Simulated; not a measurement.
Pt(allyl)Cl(PH3) (C3H8ClPPt). The state is a singlet with charge 0. Geometry B3LYP-D4/def2-SVP.

```xyz
14

Pt   -0.3708   -0.1089   -0.3793
C     1.0551    1.0206   -1.5950
C     1.7072    0.4236   -0.4876
C     1.2297    0.7032    0.8262
H     0.6690    2.0434   -1.5258
H     1.2753    0.6624   -2.6033
H     2.3769   -0.4281   -0.6503
H     0.9067    1.7185    1.0844
H     1.6353    0.1228    1.6599
Cl   -2.0460   -0.5833   -2.0087
P    -1.7810   -1.1605    1.1159
H    -2.1558   -2.4873    0.7976
H    -3.0654   -0.5887    1.2837
H    -1.4361   -1.3377    2.4825
```

In the def2 sets Pt takes a core potential; there is no spin–orbit coupling.

Question: Estimate the orbital energies around the gap (eV) with PBE-D4/def2-TZVP, revPBE-D4/def2-TZVP, r2SCAN-D4/def2-TZVP, PBE0-D4/def2-SVP, r2SCAN0-D4/def2-TZVP.

Answer: 
| orbital | PBE-D4/def2-TZVP | revPBE-D4/def2-TZVP | r2SCAN-D4/def2-TZVP | PBE0-D4/def2-SVP | r2SCAN0-D4/def2-TZVP |
| --- | --- | --- | --- | --- | --- |
| HOMO−5 | -7.12 | -7.05 | -7.39 | -8.45 | -8.75 |
| HOMO−4 | -6.65 | -6.58 | -6.89 | -7.97 | -8.19 |
| HOMO−3 | -6.50 | -6.43 | -6.72 | -7.47 | -7.73 |
| HOMO−2 | -5.91 | -5.84 | -6.16 | -7.16 | -7.42 |
| HOMO−1 | -5.44 | -5.37 | -5.67 | -6.51 | -6.86 |
| HOMO | -5.39 | -5.32 | -5.62 | -6.48 | -6.80 |
| LUMO | -1.81 | -1.73 | -1.65 | -0.72 | -0.80 |
| LUMO+1 | -1.66 | -1.57 | -1.49 | -0.62 | -0.70 |
| LUMO+2 | -0.63 | -0.55 | -0.32 | 0.49 | 0.47 |
| LUMO+3 | -0.39 | -0.32 | 0.01 | 0.73 | 0.72 |
| LUMO+4 | -0.07 | 0.01 | 0.40 | 1.11 | 1.14 |
| LUMO+5 | 0.56 | 0.62 | 1.16 | 1.67 | 1.78 |

Wall time of the runs with 14 atoms in the input: PBE0-D4/def2-SVP single point, 4.9 s; PBE-D4/def2-TZVP single point, 6 s; revPBE-D4/def2-TZVP single point, 6 s; r2SCAN-D4/def2-TZVP single point, 15 s; r2SCAN0-D4/def2-TZVP single point, 16 s. They ran on 4 threads of Arm Neoverse N1. Launch command: `dft run in.yaml --threads 4 --pin off --events-out ev --progress --plain --max-ram 8704MiB`. This isn't a like-for-like benchmark. The hosts were shared, so the times are rough. The program was a development build.
